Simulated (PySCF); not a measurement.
Several orderings of computed values.

All species are isolated and taken at one optimised geometry, non-relativistic unless stated. Electronic properties by PySCF.

The conformers computed, where there is a choice (atom-mapped SMILES and torsion angles):
- `[CH3:1][S:2][CH2:3]/[P:4]=[CH:5]\[C:6]([F:7])([F:8])[F:9]`: C1–S2–C3–P4 -76°, S2–C3–P4–C5 -130°, P4–C5–C6–F7 -52°
- `[N:1]#[C:2]/[CH:3]=[CH:4]/[SiH:5]([F:6])[F:7]`: C3–C4–Si5–F6 -12°
- `[CH2:1]=[C:2]([C:3]#[N:4])[SiH:5]([F:6])[F:7]`: C1–C2–Si5–F6 -2°
- `[CH:1]#[C:2][Si@H:3]([OH:4])[O:5]/[CH:6]=[CH:7]\[Cl:8]`: C2–Si3–O5–C6 -62°, Si3–O5–C6–C7 -7°, H–O4–Si3–C2 -70°

The conformers of `CC[C@H]1CC[SiH2]O1` aren't listed.

Task: Rank by HOMO–LUMO gap, lowest first (wB97X-D/def2-SVPD at GFN2-xTB geometries).
A. `F[C@]1(C#N)[SiH2][C@H]1F`
B. `CSC/P=C\C(F)(F)F`
C. `c1[nH]nnc1`
D. `CC[C@H]1CC[SiH2]O1`
E. `N#C/C=C/[SiH](F)F`
F. `C=C(C#N)[SiH](F)F`
G. `N#C/C(F)=C(\F)[SiH3]`

Result: B (7.92 eV), G (9.66 eV), E (9.97 eV), F (10.15 eV), A (10.26 eV), C (11.28 eV), D (11.82 eV).

Task: Rank by HOMO energy, lowest first (wB97X-D/def2-SVPD at GFN2-xTB geometries).
A. `C(=C)([SiH](F)F)C#N`
B. `c1c[nH]nn1`
C. `N#C[C@@]1(F)[SiH2][C@H]1F`
D. `C#C[Si@H](O)O/C=C\Cl`
E. `C(=C(/C#N)F)(/F)[SiH3]`
F. `C(F)(F)(/C=P\CSC)F`

Result: A (-10.75 eV), E (-10.03 eV), C (-9.85 eV), B (-9.64 eV), D (-8.79 eV), F (-8.64 eV).

Task: By how much do the two ends of that ranking differ?

Result: By 2.11 eV, between `CSC/P=C\C(F)(F)F` and `C=C(C#N)[SiH](F)F`.

Task: Rank by lowest singlet excitation, lowest first (TDDFT wB97X-D/def2-SVPD at GFN2-xTB geometries).
A. `C=C(C#N)[SiH](F)F`
B. `N#C[C@@]1(F)[SiH2][C@@H]1F`
C. `CSC/P=C\C(F)(F)F`
D. `N#C/C(F)=C(\F)[SiH3]`
E. `CC[C@H]1CC[SiH2]O1`
F. `N#C[C@@]1(F)[SiH2][C@H]1F`

Result: C (3.94 eV), B (5.29 eV), F (5.45 eV), D (5.82 eV), A (5.99 eV), E (7.24 eV).

Task: Give the two extremes of that set as wavelengths.

Result: `CSC/P=C\C(F)(F)F`: 315 nm; `CC[C@H]1CC[SiH2]O1`: 171 nm.

Task: Rank by static isotropic polarisability, highest first (wB97X-D/def2-SVPD at GFN2-xTB geometries).
A. `C=C(C#N)[SiH](F)F`
B. `C#C[Si@H](O)O/C=C\Cl`
C. `N#C[C@@]1(F)[SiH2][C@H]1F`
D. `N#C/C(F)=C(\F)[SiH3]`
E. `C(#N)/C=C/[SiH](F)F`

Result: B (87.2 au), D (70.7 au), C (66.8 au), E (64.2 au), A (61.7 au).

Task: Rank by lowest triplet excitation (Tamm–Dancoff), lowest first (TDA wB97X-D/def2-SVPD at GFN2-xTB geometries).
A. `N#C[C@@]1(F)[SiH2][C@H]1F`
B. `N#C/C(F)=C(\F)[SiH3]`
C. `N#C/C=C/[SiH](F)F`
D. `N#C[C@@]1(F)[SiH2][C@@H]1F`
E. `CC[C@H]1CC[SiH2]O1`
F. `O[Si@H](O/C=C\Cl)C#C`

Result: B (3.43 eV), C (3.65 eV), F (4.31 eV), D (4.70 eV), A (4.82 eV), E (7.00 eV).

Task: By how much do the two ends of that ranking differ?

Result: By 3.57 eV, between `CC[C@H]1CC[SiH2]O1` and `N#C/C(F)=C(\F)[SiH3]`.

Task: Rank by electronic spatial extent ⟨r²⟩ about the centre of nuclear charge, highest first (wB97X-D/def2-SVPD at GFN2-xTB geometries).
A. `c1c[nH]nn1`
B. `N#C[C@@]1(F)[SiH2][C@@H]1F`
C. `CSC/P=C\C(F)(F)F`
D. `C(#N)/C(F)=C(/[SiH3])F`
E. `C=C(C#N)[SiH](F)F`

Result: C (2057 bohr²), D (1005 bohr²), E (927 bohr²), B (835 bohr²), A (265 bohr²).

Task: Give the two extremes of that set in Å².

Result: `c1c[nH]nn1`: 74 Å²; `CSC/P=C\C(F)(F)F`: 576 Å².

Timing: 9 timed runs behind this (TDDFT wB97X-D/def2-SVPD; inputs of 8 to 19 atoms) took 9.4 s to 1.9 min of wall time each (median 31 s), on one thread of various Arm Neoverse and Intel Xeon processors (where recorded). Some hosts were shared with other jobs, which can slow a run.
